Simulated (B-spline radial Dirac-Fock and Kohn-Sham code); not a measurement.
# X-ray emission lines of Hs¹⁴⁺

System: the Hs¹⁴⁺ ion in the configuration [Rn] 5f8 (tabulated as the ground configuration, which this calculation does not bear out).

Level of theory: Dirac-Fock ΔSCF + Breit + QED; a B-spline atomic structure program. A line energy is the difference of two single-hole energies; the list is a selection of electric-dipole transitions between resolved j subshells. No correlation.

| line | energy (keV) | wavelength (Å) |
| --- | --- | --- |
| K-P3 | 173.056 | 0.071644 |
| K-P2 | 173.009 | 0.071663 |
| K-O3 | 172.647 | 0.071814 |
| K-O2 | 172.480 | 0.071883 |
| K-N3 | 171.225 | 0.072410 |
| K-N2 | 170.629 | 0.072663 |
| K-M3 | 166.324 | 0.074544 |
| K-M2 | 164.220 | 0.075499 |
| K-L3 | 148.036 | 0.083752 |
| K-L2 | 139.320 | 0.088992 |
| L1-P3 | 34.794 | 0.35634 |
| L1-P2 | 34.748 | 0.35681 |
| L1-O3 | 34.385 | 0.36057 |
| L1-O2 | 34.218 | 0.36234 |
| L2-P1 | 33.646 | 0.36850 |
| L2-O4 | 33.483 | 0.37029 |
| L2-O1 | 33.055 | 0.37509 |
| L1-N3 | 32.964 | 0.37612 |
| L1-N2 | 32.368 | 0.38305 |
| L2-N4 | 32.267 | 0.38424 |
| L2-N1 | 31.074 | 0.39899 |
| L1-M3 | 28.063 | 0.44181 |
| L2-M4 | 27.750 | 0.44679 |
| L1-M2 | 25.958 | 0.47764 |
| L3-P1 | 24.929 | 0.49734 |
| L3-O5 | 24.792 | 0.50009 |
| L3-O4 | 24.767 | 0.50060 |
| L2-M1 | 24.408 | 0.50797 |
| L3-O1 | 24.339 | 0.50941 |
| L3-N5 | 23.651 | 0.52422 |
